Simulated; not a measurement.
Reactions of C$_{3}$H$_{5}$BCl$_{2}$ (`C=CCB(Cl)Cl`).

Calculated with an electronic-structure code (gas phase, PBE0-D4/def2-TZVP geometries, no zero-point term in ΔE). CCSD(T)/CBS adds triple-zeta CCSD(T) − MP2 to the extrapolated MP2 energy (def2 sets, frozen cores). This one scheme is used for every species, atoms too. DFT in def2-TZVPP. Open shells (•) are unrestricted, without spin–orbit coupling. Spin–orbit coupling would lower the free atoms: a little for B, C, Cl. For Br outer-core shells are correlated without core-valence functions, so the limit isn't a true one: a few kJ/mol of doubt a bond, and 10 to 20 or more in all where bonds break to atoms. Scalar relativity is left out up to krypton. Each species was taken in one conformer, which may not be the lowest.

| reaction | B2PLYP (eV) | ωB97M-V (eV) | CCSD/CBS(def2) (eV) |
| --- | --- | --- | --- |
| `C=CCB(Cl)Cl` + CH₃SH → `CSB(Cl)Cl` + `C=CC` | -0.77 | -0.73 | -0.72 |
| `C=CCB(Cl)Cl` + `CCCCl` → `CCB(Cl)Cl` + `C=CCCCl` | 0.02 | 0.01 | 0.02 |
| `C=CCB(Cl)Cl` + `O[SiH3]` → `C=CCO[SiH3]` + `ClBCl` | 0.93 | 0.98 | 0.98 |
| `C=CCB(Cl)Cl` + `F[SiH](F)F` → `F[Si](F)(F)B(Cl)Cl` + `C=CC` | 0.34 | 0.36 | 0.37 |
| `C=CCB(Cl)Cl` + HBr → `ClB(Cl)Br` + `C=CC` | -0.63 | -0.58 | -0.59 |
| `C=CCB(Cl)Cl` → B• + 3 C• + 2 Cl• + 5 H• | 45.62 | 46.32 | 45.17 |
| `C=CCB(Cl)Cl` + H₂ → `CB(Cl)Cl` + `C=C` | -0.65 | -0.60 | -0.63 |
| `C=CCB(Cl)Cl` + `O[Si](Cl)(Cl)Cl` → `C=CO[Si](Cl)(Cl)Cl` + `CB(Cl)Cl` | 0.28 | 0.26 | 0.33 |
| `C=CCB(Cl)Cl` + `CC#CNC` → `CNB(Cl)Cl` + `C=CCC#CC` | -1.59 | -1.57 | -1.63 |
| `C=CCB(Cl)Cl` + HCl → `ClB(Cl)Cl` + `C=CC` | -0.75 | -0.71 | -0.67 |

(1) Give the CCSD(T)/CBS values in the same order. (Best estimate.)

Largest T1 diagnostic: 0.014, for B•.

Answers

(1) The program gave: -0.75, 0.02, 1.00, 0.37, -0.60, 45.94, -0.58, 0.33, -1.62, -0.67 eV.

Wall times of runs on species here (2 to 14 atoms): PBE0-D4/def2-TZVPP single point (24 runs), 0.05 to 9.5 s each on 2 to 4 threads, plus one NVIDIA H100 GPU for one of the runs; PBE0-D4/def2-TZVP vibrational analysis (21 runs), 0.15 s to 3.4 min each on 2 to 4 threads. They ran on various AMD EPYC, Arm Neoverse and Intel Xeon processors (where recorded). Some hosts and some GPUs were shared, so the times are rough. The program was a development build.
